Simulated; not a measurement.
Reactions of BFGaH$_{6}$NSi, SMILES `N[SiH]([GaH2])BF`.

Computed with an electronic-structure code on PBE0-D4/def2-TZVP structures; ΔE is electronic, products minus reactants. CBS: MP2 limit from def2 TZ/QZ plus the TZ coupled-cluster correction, frozen cores. This one scheme is used for every species. Functionals use def2-TZVPP. def2 core potentials past Kr. For Br, Ga, Se, Sn outer-core shells are correlated without core-valence functions, which leaves a few kJ/mol of doubt a bond. Scalar relativity is left out up to krypton. Each species was taken in one conformer, which may not be the lowest. Close contacts that the SMILES don't draw, and that count in the energies: Ga···S 2.70 Å in `N[SiH](S)[GaH2]`.

| reaction | ωB97X-V (kJ/mol) | CCSD/CBS(def2) (kJ/mol) | HF/CBS(def2) (kJ/mol) | PBE0-D4 (kJ/mol) |
| --- | --- | --- | --- | --- |
| `N[SiH]([GaH2])BF` + `C=C[SiH2]S` → `C=C[SiH2]BF` + `N[SiH](S)[GaH2]` | -2 | -2 | 18 | -7 |
| `N[SiH]([GaH2])BF` + H₂S → `N[SiH](S)[GaH2]` + `BF` | -89 | -93 | -80 | -93 |
| `N[SiH]([GaH2])BF` + `C#C[Se]C` → `C#C[Se]BF` + `C[SiH](N)[GaH2]` | -125 | -130 | -127 | -124 |
| `N[SiH]([GaH2])BF` + CH₄ → `C[SiH](N)BF` + `[GaH3]` | 24 | 27 | 12 | 37 |
| `N[SiH]([GaH2])BF` + `OBF` → `FBBF` + `N[SiH](O)[GaH2]` | 65 | 63 | 54 | 78 |
| `N[SiH]([GaH2])BF` + `[CH3][SnH2][CH3]` → `C[SiH](N)BF` + `[CH3][SnH2][GaH2]` | -50 | -51 | -62 | -47 |
| `N[SiH]([GaH2])BF` + SiH₄ → `N[SiH]([SiH3])BF` + `[GaH3]` | 16 | 22 | 17 | 18 |
| `N[SiH]([GaH2])BF` + `CBCl` → `FBBCl` + `C[SiH](N)[GaH2]` | 19 | 17 | 13 | 25 |
| `N[SiH]([GaH2])BF` + H₂O → `N[SiH](O)[GaH2]` + `BF` | -124 | -125 | -149 | -109 |
| `N[SiH]([GaH2])BF` + HBr → `FBBr` + `N[SiH2][GaH2]` | -105 | -108 | -119 | -101 |

(1) Give the CCSD(T)/CBS values in the same order. (Estimate.)

Largest T1 diagnostic: 0.014, for `FBBF`.

Results:

(1) Computed: -7, -98, -130, 29, 66, -49, 22, 18, -122, -108 kJ/mol.

Wall times of runs on species here (2 to 12 atoms): PBE0-D4/def2-TZVPP single point (25 runs), 0.2 to 7 s each on 2 to 4 threads; PBE0-D4/def2-TZVP vibrational analysis (23 runs), 0.8 s to 4.2 min each on 2 to 4 threads, plus one NVIDIA H100 GPU for one of the runs. They ran on various AMD EPYC, Arm Neoverse and Intel Xeon processors (where recorded). Some hosts and some GPUs were shared with other jobs. The program was a development build.
